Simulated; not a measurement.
Z-matrix (Å, degrees):
```
Si
O 1 1.5603
H 1 1.5246 2 116.23
H 1 1.5246 3 101.52 2 -127.10
C 1 1.9068 3 102.10 4 -105.22
H 5 1.0934 1 110.62 3 -67.77
H 5 1.0934 6 107.77 1 121.03
H 5 1.0953 6 108.30 7 116.96
```
Charge 0, spin multiplicity 2.

The numbers are results of frozen-core CCSD(T)/def2-TZVPD // CAM-B3LYP-D3(BJ)/def2-TZVPD run with an electronic-structure code, not measurements. The geometry is that of the parent before the electron was removed.

The HF energy comes out as -404.61311 Ha and the MP2 correlation energy is -0.47721 Ha.

Question: Estimate the CCSD correlation energy, the (T) correction, the total energy and the T1 diagnostic.

Answer: 
```yaml
CCSD correlation energy: -0.52596 Ha
"(T) correction": -0.01798 Ha
CCSD(T) total energy: -405.15706 Ha
T1 diagnostic: 0.027
```
